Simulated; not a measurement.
Correlation energies from several functionals, in hartree. Species: Cm3+ [Rn] 5f7; Au+ [Xe] 4f14 5d10. Calculated with a radial shooting solver on a logarithmic mesh with Libxc functionals: non-relativistic Kohn-Sham, PBE, spin-polarised, spherical densities, point nucleus. Every spin shell is full or empty, so the densities are truly spherical. Functionals are evaluated on that one density, not self-consistently.

functional     Cm3+      Au+
PW92        -10.023  -8.1735
Wigner      -4.9818  -4.2345
Chachiyo    -9.9128  -8.0836
PBE         -5.9755  -4.8160
P86         -6.6953  -5.4045
PW91        -6.4023  -5.1648
OP (B88)    -5.0635  -4.1844
TPSS        -5.9726  -4.8136
revTPSS     -6.0155  -4.8533
SCAN        -6.0261  -4.8464
B95         -7.4833  -5.9658
Tao-Mo      -5.8616  -4.7083

Of two timed runs behind this, the shorter took 0.4 s of wall time and the longer 0.46 s, on one thread (processor not recorded).
